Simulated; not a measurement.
Q: The table gives one normalised radial function P(r) = r R(r) of Fr75+ in [Ne] 3s2 (r in bohr). All-electron calculation, scalar-relativistic Kohn-Sham, LDA (Slater exchange, Perdew-Wang correlation), spin-polarised, spherical densities, point nucleus. Program: a radial shooting solver on a logarithmic mesh with Libxc functionals.

r              P
0.00186    0.7788
0.002309   0.8752
0.002865   0.9704
0.003528   1.0544
0.004378   1.1235
0.005434   1.1603
0.00669    1.1483
0.008303   1.0653
0.01031    0.8876
0.01269    0.6082
0.01575    0.1971
0.01939   -0.3027
0.02406   -0.8799
0.02986   -1.4165
0.03677   -1.7533
0.04563   -1.7432
0.05664   -1.2262
0.06973   -0.2382
0.08654    1.0954
0.1074     2.3202
0.1322     2.9453
0.1641     2.7766
0.2021     2.0007
0.2508     1.0525
0.3113     0.3884
0.3832     0.0998
0.4756     0.0148

Which n and l does it have? It may be an empty orbital.

A: n = 3, l = 0: the number of nodes gives n - l - 1 = 2, the rise at small r (about r^(l+1), flatter next to the nucleus through relativity) gives l, and the extent must fit the shell. The curve is that of 3s. 3s: eigenvalue -10392.0 eV, 2 radial nodes at r = 0.0172, 0.0726 bohr, <r> = 0.148 bohr, 90 % of the charge inside 0.216 bohr.

Cost: the calculation behind this took 0.11 s on one thread (processor not recorded).
